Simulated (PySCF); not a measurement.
Al2(mu-OH)2(H)4 (Al2H6O2), SMILES [OH][AlH2].[AlH2][OH] (of the two monomers; the molecule is their bridged dimer), neutral, multiplicity 1.

Coordinates come from a TPSSh-D3(BJ)/def2-SVP optimisation. The geometry has at least one imaginary mode, so it is a saddle point at that level. The isomer is the one that the SMILES or the coordinates give; other isomers of the formula were not compared.

Two levels are set side by side: TDDFT-PBE/def2-SVPD (PySCF) and TDDFT-M06-2X/def2-SVPD (PySCF). Vertical, same geometry. The lowest singlet is HOMO→LUMO 100 % with PBE and HOMO→LUMO 84 % with the other functional; states are paired by order. Differences are taken from unrounded values.

```json
[
 {"quantity": "lowest singlet excitation (eV)", "TDDFT-PBE": "4.99"},
 {"quantity": "lowest triplet excitation (TDA) (eV)", "TDDFT-PBE": "4.81"},
 {"quantity": "first bright state (f over 0.05) (eV)", "TDDFT-PBE": "6.98"},
 {"quantity": "its oscillator strength", "TDDFT-PBE": "0.12"}
]
```

These are the TDDFT-PBE values. What does TDDFT-M06-2X give? (Estimate from the structure and the level; the computed values follow.)


```tsv
quantity	TDDFT-M06-2X	TDDFT-PBE minus TDDFT-M06-2X
lowest singlet excitation (eV)	6.04	-1.06
lowest triplet excitation (TDA) (eV)	5.77	-0.96
first bright state (f over 0.05) (eV)	8.05	-1.08
its oscillator strength	0.55	-0.42
```

A lower first singlet is the usual sign of a functional without exact exchange. Differences between two approximate levels are no errors against the true value.

Rough cost on one machine, each run with all the roots and properties that it gave: TDDFT-M06-2X against TDDFT-PBE about 10 times.
